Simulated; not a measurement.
Species: the fermium ion Fm2+. Configuration: [Rn] 5f11 7p1 (not the ground configuration).

Calculated with a radial shooting solver on a logarithmic mesh with Libxc functionals: scalar-relativistic Kohn-Sham, MS2 meta-GGA, spin-unpolarised, spherical densities, finite nucleus; meta-GGA in the generalised Kohn-Sham scheme; Fermi nuclear charge, rms radius 5.89 fm (estimated from 0.836 A^(1/3) + 0.57 fm).

Energy parts (Ry):
part                        energy
total                  -69382.1549
kinetic                 84780.7917
electron-nucleus      -178425.3744
Hartree                 25357.0737
exchange-correlation    -1094.6458

Orbitals (lengths in bohr, moments of r in powers of bohr; <r^-3> diverges for s and p1/2):
1s: occ. 2; eigenvalue (Ry) -10485.45
2s: occ. 2; eigenvalue (Ry) -2028.635
2p: occ. 6; eigenvalue (Ry) -1630.374; <r^-3> 68320
3s: occ. 2; eigenvalue (Ry) -527.1431
3p: occ. 6; eigenvalue (Ry) -418.5241; <r^-3> 17130
3d: occ. 10; eigenvalue (Ry) -336.1452; <r^-3> 1749
4s: occ. 2; eigenvalue (Ry) -142.0972
4p: occ. 6; eigenvalue (Ry) -106.7046; <r^-3> 4704
4d: occ. 10; eigenvalue (Ry) -75.22581; <r^-3> 445.4
4f: occ. 14; eigenvalue (Ry) -43.46225; <r^-3> 102.7
5s: occ. 2; eigenvalue (Ry) -33.86139
5p: occ. 6; eigenvalue (Ry) -22.57271; <r^-3> 1205
5d: occ. 10; eigenvalue (Ry) -11.80611; <r^-3> 96.39
5f: occ. 11; eigenvalue (Ry) -2.02942; <r^-3> 11.98
6s: occ. 2; eigenvalue (Ry) -6.01626
6p: occ. 6; eigenvalue (Ry) -3.37779; <r^-3> 186.1
7p: occ. 1; eigenvalue (Ry) -0.89883; <r^-3> 23.41

The highest occupied level is 7p at -12.229 eV. Summed over all electrons, <r^2> = 66.60 bohr^2, which gives a Langevin (diamagnetic) susceptibility term of -52.7 x 10^-6 cm^3/mol. The electron density at the nucleus is 1.367e+07 e/bohr^3 (large components only). The density falls to 0.001 e/bohr^3 at r = 4.61 bohr.

Time and hardware: the calculation behind this took 0.17 s (wall time) on one thread (processor not recorded).
